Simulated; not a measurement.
Reactions of AlFH4Si (`F[SiH2][AlH2]`).

Isolated molecules relaxed with PBE0-D4/def2-TZVP; ΔE leaves out vibrations. CCSD(T)/CBS adds triple-zeta CCSD(T) − MP2 to the extrapolated MP2 energy (def2 sets, frozen cores). This one scheme is used for every species, atoms too. DFT in def2-TZVPP. B3LYP here is the variant with VWN-RPA as its local correlation; programs differ in this. No spin–orbit coupling; open shells (•) take unrestricted orbitals. Spin–orbit coupling would lower the free atoms: a little for Al, F, Si. Bonds to Se, Zn are less sure, by a few kJ/mol each and by 10 to 20 or more in all where they break to atoms, as the def2 sets lack core-valence functions. Scalar relativity is left out up to krypton. One conformer a species, not always the lowest. Close contacts that the SMILES don't draw, and that count in the energies: Cl···Al 2.51 Å in `F[SiH]([AlH2])[AlH][Cl]`; Cl···Al 2.60 Å in `[CH3][Al]([OH])[CH2]Cl`; Cl···Al 2.50 Å in `[CH3][Al]([AlH2])[CH2]Cl`; Al···Cl 2.52 Å in `C[SiH](Cl)[SiH2][AlH2]`.

```json
{"reaction": "`F[SiH2][AlH2]` + `C=CC(N)[SeH]` → `C=C[SiH2][AlH2]` + `NC(F)[SeH]`", "B3LYP-D4 (kcal/mol)": "35.9", "HF/CBS(def2) (kcal/mol)": "39.3", "CCSD/CBS(def2) (kcal/mol)": "39.6", "r2SCAN-D4 (kcal/mol)": "34.5", "CCSD(T)/CBS(def2) (kcal/mol)": "39.1"}
{"reaction": "`F[SiH2][AlH2]` + `C[SiH](C)[AlH][Cl]` → `F[SiH]([AlH2])[AlH][Cl]` + `C[SiH2]C`", "B3LYP-D4 (kcal/mol)": "-5.9", "HF/CBS(def2) (kcal/mol)": "-0.1", "CCSD/CBS(def2) (kcal/mol)": "-5.1", "r2SCAN-D4 (kcal/mol)": "-8.1", "CCSD(T)/CBS(def2) (kcal/mol)": "-6.2"}
{"reaction": "`F[SiH2][AlH2]` + `C[SiH2]O` → `C[SiH2]O[SiH2]F` + `[AlH3]`", "B3LYP-D4 (kcal/mol)": "-34.3", "HF/CBS(def2) (kcal/mol)": "-40.0", "CCSD/CBS(def2) (kcal/mol)": "-34.8", "r2SCAN-D4 (kcal/mol)": "-32.9", "CCSD(T)/CBS(def2) (kcal/mol)": "-34.2"}
{"reaction": "`F[SiH2][AlH2]` + `[CH3][Al]([OH])[CH2]Cl` → `[CH3][Al]([AlH2])[CH2]Cl` + `O[SiH2]F`", "B3LYP-D4 (kcal/mol)": "4.3", "HF/CBS(def2) (kcal/mol)": "1.8", "CCSD/CBS(def2) (kcal/mol)": "2.6", "r2SCAN-D4 (kcal/mol)": "3.6", "CCSD(T)/CBS(def2) (kcal/mol)": "2.4"}
{"reaction": "`F[SiH2][AlH2]` → Al• + F• + 4 H• + Si•", "B3LYP-D4 (kcal/mol)": "476.6", "HF/CBS(def2) (kcal/mol)": "368.2", "CCSD/CBS(def2) (kcal/mol)": "477.6", "r2SCAN-D4 (kcal/mol)": "478.1", "CCSD(T)/CBS(def2) (kcal/mol)": "481.6"}
{"reaction": "`F[SiH2][AlH2]` + `OB[SiH]1C[SiH2]1` → `F[SiH2][SiH]1C[SiH2]1` + `O[BH][AlH2]`", "B3LYP-D4 (kcal/mol)": "4.5", "HF/CBS(def2) (kcal/mol)": "4.1", "CCSD/CBS(def2) (kcal/mol)": "4.1", "r2SCAN-D4 (kcal/mol)": "5.1", "CCSD(T)/CBS(def2) (kcal/mol)": "4.1"}
{"reaction": "`F[SiH2][AlH2]` + `C[SiH2]Cl` → `C[SiH](Cl)[SiH2][AlH2]` + H–F", "B3LYP-D4 (kcal/mol)": "20.3", "HF/CBS(def2) (kcal/mol)": "35.0", "CCSD/CBS(def2) (kcal/mol)": "21.0", "r2SCAN-D4 (kcal/mol)": "17.4", "CCSD(T)/CBS(def2) (kcal/mol)": "18.5"}
{"reaction": "`F[SiH2][AlH2]` + `C[O][Zn][F]` → `F[SiH](F)[AlH2]` + `C[O][ZnH]`", "B3LYP-D4 (kcal/mol)": "-22.3", "HF/CBS(def2) (kcal/mol)": "-19.9", "CCSD/CBS(def2) (kcal/mol)": "-19.9", "r2SCAN-D4 (kcal/mol)": "-22.0", "CCSD(T)/CBS(def2) (kcal/mol)": "-20.0"}
{"reaction": "`F[SiH2][AlH2]` + `BCO` → `BCO[SiH2][AlH2]` + H–F", "B3LYP-D4 (kcal/mol)": "9.5", "HF/CBS(def2) (kcal/mol)": "7.4", "CCSD/CBS(def2) (kcal/mol)": "9.7", "r2SCAN-D4 (kcal/mol)": "12.3", "CCSD(T)/CBS(def2) (kcal/mol)": "10.2"}
{"reaction": "`F[SiH2][AlH2]` + `FCN[SiH3]` → `F[SiH2]N[SiH3]` + `F[CH2][AlH2]`", "B3LYP-D4 (kcal/mol)": "-22.9", "HF/CBS(def2) (kcal/mol)": "-24.5", "CCSD/CBS(def2) (kcal/mol)": "-24.4", "r2SCAN-D4 (kcal/mol)": "-22.5", "CCSD(T)/CBS(def2) (kcal/mol)": "-24.2"}
```

Largest T1 diagnostic: 0.018, for Al•.

Wall-clock times of runs on species here (2 to 13 atoms): PBE0-D4/def2-TZVPP single point (27 runs), 0.15 to 9.6 s each on 2 to 4 threads; r2SCAN-D4/def2-TZVPP single point (27 runs), 0.5 to 43 s each on 2 to 4 threads; B3LYP-D4/def2-TZVPP single point (27 runs), 0.25 to 22 s each on 2 to 4 threads; PBE0-D4/def2-TZVP relaxation (27 runs), 0.76 s to 6.3 min each on 2 to 4 threads, plus one NVIDIA H100 GPU for one of the runs; CCSD(T)/def2-TZVPP single point (25 runs), 0.25 s to 7.4 min each on 2 to 4 threads, plus one NVIDIA H100 GPU for one of the runs; PBE0-D4/def2-TZVP vibrational analysis (18 runs), 1.2 s to 4.7 min each on 2 to 4 threads, plus one NVIDIA H100 GPU for one of the runs. They ran on various AMD EPYC, Arm Neoverse and Intel Xeon processors (where recorded). Some hosts and some GPUs were shared, so the times are rough. The program was a development build.
